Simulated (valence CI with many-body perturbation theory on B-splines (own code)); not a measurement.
Results of a calculation; reference values are marked as such.
# Hs¹⁰¹⁺: what each term of the Hamiltonian does

Level of theory: valence CI with perturbative core correlation (CI+MBPT): five valence electrons over a frozen Dirac-Fock core [He], a basis of 9 s, 9 p, 8 d, 6 f, 3 g, 1 h functions for each j, with the one-electron correlation potential Σ1 (screened to all orders), the two-electron term Σ2, the three-electron term Σ3, Breit, model QED; selected single and double excitations, second order for the rest (own B-spline code, finite nucleus).

No measured spectrum was set against this ion. As an estimate, large intervals hold to a few tenths of a per cent, small ones and those within an open d or f shell to about a per cent. Among the levels kept, up to 1500 cm⁻¹ of a level comes from second order outside the variational space, and about a tenth of that is noise between levels of different J, which matters for small intervals.

Each rung adds one term. CI alone is the Dirac-Coulomb CI over the frozen core; QED comes last and gives the full result, which names the levels. Energies are above (2s^2 2p1/2^2 2p3/2) J=3/2 on the same rung, in Ry.

Levels are named by their leading jj configuration (3d3/2^4 stands for four electrons in 3d with j = 3/2), which in mixed levels can hold well under half, so a name can repeat and another be missing. Letters in brackets count levels of one name in rising energy.

```csv
Level,CI alone,Σ1,Σ2,Σ3,Breit,QED,Full
(2s^2 2p1/2 2p3/2^2) J=3/2,675.8,+0.06,+0.01,-0.02,-8.40,-0.17,667.3
(2s^2 2p1/2 2p3/2^2) J=5/2,679.3,+0.06,+0.01,-0.03,-10.81,-0.17,668.3
(2s^2 2p1/2 2p3/2^2) J=1/2,684.0,+0.06,+0.03,-0.03,-7.66,-0.18,676.2
(2s 2p1/2^2 2p3/2^2) J=5/2,722.8,0.00,-0.04,-0.04,-4.23,-5.36,713.2
(2s 2p1/2^2 2p3/2^2) J=1/2,734.1,0.00,-0.04,-0.04,-1.49,-5.37,727.2
(2s 2p1/2^2 2p3/2^2) J=3/2,735.7,0.00,-0.06,-0.05,-2.85,-5.37,727.4
(2s^2 2p1/2^2 3s) J=1/2,1318.7,+0.01,+0.03,-0.02,-1.21,+0.67,1318.2
(2s^2 2p1/2^2 3p1/2) J=1/2,1332.5,0.00,+0.02,-0.02,+0.47,-0.87,1332.1
(2s^2 2p3/2^3) J=3/2,1363.8,+0.13,+0.03,-0.04,-15.85,-0.41,1347.7
(2s 2p1/2 2p3/2^3) J=3/2 [a],1402.3,+0.06,-0.01,-0.05,-10.76,-5.57,1386.0
(2s 2p1/2 2p3/2^3) J=5/2,1408.1,+0.06,-0.02,-0.05,-13.75,-5.56,1388.7
(2s 2p1/2 2p3/2^3) J=3/2 [b],1416.6,+0.06,-0.03,-0.06,-11.94,-5.57,1399.1
(2s 2p1/2 2p3/2^3) J=1/2,1415.6,+0.06,-0.02,-0.06,-10.73,-5.57,1399.3
(2p1/2^2 2p3/2^3) J=3/2,1466.2,0.00,-0.09,-0.07,-5.31,-10.72,1450.0
(2s^2 2p1/2^2 3p3/2) J=3/2,1532.7,+0.02,+0.01,-0.02,-1.94,-0.83,1529.9
(2s^2 2p1/2^2 3d3/2) J=3/2,1543.1,+0.02,+0.02,-0.02,-1.87,-1.14,1540.1
(2s^2 2p1/2^2 3d5/2) J=5/2,1585.3,+0.02,+0.02,-0.02,-2.73,-1.06,1581.5
(2s^2 2p1/2^2 4s) J=1/2,1988.2,+0.02,+0.02,-0.02,-2.44,-0.41,1985.4
(2s^2 2p1/2 2p3/2 3s) J=3/2 [a],1998.8,+0.08,+0.03,-0.04,-10.15,+0.49,1989.2
```

The middle columns are the shifts that each term adds.

Question: How does the ionisation energy move along the ladder, and which term matters most?

Answer: CI alone 37599, + Σ1 37599, + Σ2 37600, + Σ3 37600, + Breit 37561, + QED 37545 eV. The largest step is Breit, -39 eV. NIST lists 37500 ± 500 eV (theoretical).

Timing: the calculation behind this took 2.7 min on one thread of Arm Neoverse V2. The host was shared with other jobs, which can slow a run.
